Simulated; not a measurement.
Reaction (redistribution): `BC=O` + `O[Si](O)(O)O[SiH2]F` → `BO[Si](O)(O)O` + `O=C[SiH2]F`

Program: an electronic-structure code. Geometries: PBE0-D4/def2-TZVP. ΔE: electronic, gas phase. CCSD(T)/CBS is the MP2 limit (def2-TZVPP, def2-QZVPP) plus CCSD(T) − MP2 in def2-TZVPP, frozen cores. Functionals use def2-TZVPP. B3LYP here is the variant with VWN-RPA as its local correlation; programs differ in this. One conformer a species, not always the lowest.

`BC=O`:

```xyz
6

B     0.696    0.264   -0.129
C    -0.794   -0.080    0.030
O    -0.636   -1.149    0.599
H     1.281   -0.165   -1.075
H     1.252    0.813    0.771
H    -1.798    0.318   -0.197
```

`O[Si](O)(O)O[SiH2]F`:

Cartesian coordinates in Å:
```
O -1.398 1.450 -0.351
Si 0.083 0.804 -0.534
O 0.678 0.878 -2.050
O 1.116 1.624 0.417
O -0.084 -0.760 -0.122
Si -0.326 -1.800 1.096
F 1.089 -2.324 1.611
H -1.465 2.405 -0.391
H 0.321 0.271 -2.699
H 2.049 1.563 0.207
H -1.066 -2.968 0.578
H -0.997 -1.143 2.238
```

`BO[Si](O)(O)O`:

```xyz
11

B    -1.375   -0.336   -1.490
O    -0.216   -0.629   -0.872
Si    0.490   -0.037    0.489
O    -0.579    0.375    1.641
O     1.384   -1.201    1.176
O     1.356    1.235   -0.054
H    -1.640   -0.913   -2.507
H    -2.121    0.488   -1.024
H    -1.125    1.145    1.481
H     1.874   -1.781    0.592
H     1.952    1.654    0.568
```

`O=C[SiH2]F`:

Z-matrix (Å, degrees):
```
Si
C 1 1.917
F 1 1.600 2 109.7
H 1 1.480 2 108.6 3 -119.1
H 1 1.480 2 108.7 3 119.2
O 2 1.206 1 117.9 3 -180.0
H 2 1.115 1 122.0 3 -0.0
```

| level | ΔE (kcal/mol) |
| --- | --- |
| PBE0-D4 | 2.5 |
| B3LYP-D4 | 2.5 |
| r2SCANh-D4 | 4.2 |
| CAM-B3LYP-D4 | 2.7 |
| PBE | 2.3 |
| revPBE | 1.7 |
| BHLYP | 2.4 |
| MP2/def2-QZVPP | 3.9 |

**Question.** What does CCSD(T)/CBS give? (An estimate is asked.)

**Answer.** The program gave: +3.3 kcal/mol. The listed levels differ from it by -0.8, -0.8, 0.9, -0.6, -1.0, -1.6, -0.9, 0.6 kcal/mol.

Largest T1 diagnostic among the species: 0.021, so the coupled-cluster value is less sure than usual.

At CCSD(T), def2-SVP lies −5.9 kcal/mol from the extrapolated value and def2-TZVPP −0.3 kcal/mol. In def2-TZVPP, CCSD(T) changes the Hartree–Fock value by +1.0 kcal/mol (the triples alone add +0.3 kcal/mol) and MP2 changes it by +1.7 kcal/mol.

CCSD(T)/CBS has its own doubt, a few kJ/mol and more with outer-core shells, so smaller differences from it don't rank the levels.

Wall-clock times of runs on species here (6 to 12 atoms): PBE0-D4/def2-TZVPP single point (4 runs), 1.1 to 20 s each on 2 to 4 threads, plus one NVIDIA H100 GPU for one of the runs; r2SCANh-D4/def2-TZVPP single point (4 runs), 1.9 to 18 s each on 2 to 4 threads, plus one NVIDIA H100 GPU for one of the runs; MP2/def2-QZVPP single point (4 runs), 5.5 to 25 s each on 2 to 4 threads, plus one NVIDIA H100 GPU for one of the runs; PBE0-D4/def2-TZVP vibrational analysis (3 runs), 29 s to 3 min each on 2 to 4 threads. They ran on AMD EPYC 7B13 or Arm Neoverse V1 (where recorded). Some hosts and some GPUs were shared, so the times are rough. The program was a development build.
